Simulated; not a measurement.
Species: Th II. Configuration: [Rn] 6d1 7s2. Method: Dirac Kohn-Sham, PBE, spin-unpolarised, spherical densities, point nucleus; open shells are shared between the two j in proportion to 2j + 1; computed with a radial shooting solver on a logarithmic mesh with Libxc functionals.

Normalised radial functions P(r) = r R(r) (large component), r in bohr:

```
   r/bohr * 5d5/2, o 6p1/2, + 6d5/2 (the largest magnitude, 1.04, reaches the edge; | marks zero, & curves that meet)
0.0008972                             &
 0.001438                             &
 0.002324                             &o
 0.003727                             &o
 0.005974                             &o
 0.009578                             & o
  0.01548                             +*  o
  0.02482                             |+* o
  0.03978                             | +o *
  0.06378                           o |  +      *
   0.1031                       o     |  +       *
   0.1653                             &o
   0.2649            *           +    |        o
   0.4247                        o*  +|
   0.6864                   o         |       +                  *
      1.1                             |+             o          *
    1.764               +             |      *              o
    2.828             +               |*      o
    4.571                     +       *o
    7.328                            +&
    11.75                             &
```

5d5/2: eigenvalue -95.142 eV, 2 radial nodes at r = 0.163, 0.449 bohr, <r> = 0.942 bohr, 90 % of the charge inside 1.37 bohr. 6p1/2: eigenvalue -36.473 eV, 4 radial nodes at r = 0.0543, 0.160, 0.375, 0.858 bohr, <r> = 1.71 bohr, 90 % of the charge inside 2.45 bohr. 6d5/2: eigenvalue -9.244 eV, 3 radial nodes at r = 0.162, 0.436, 1.14 bohr, <r> = 2.91 bohr, 90 % of the charge inside 4.37 bohr.

The run behind this took 0.24 s of wall time on one thread (processor not recorded).
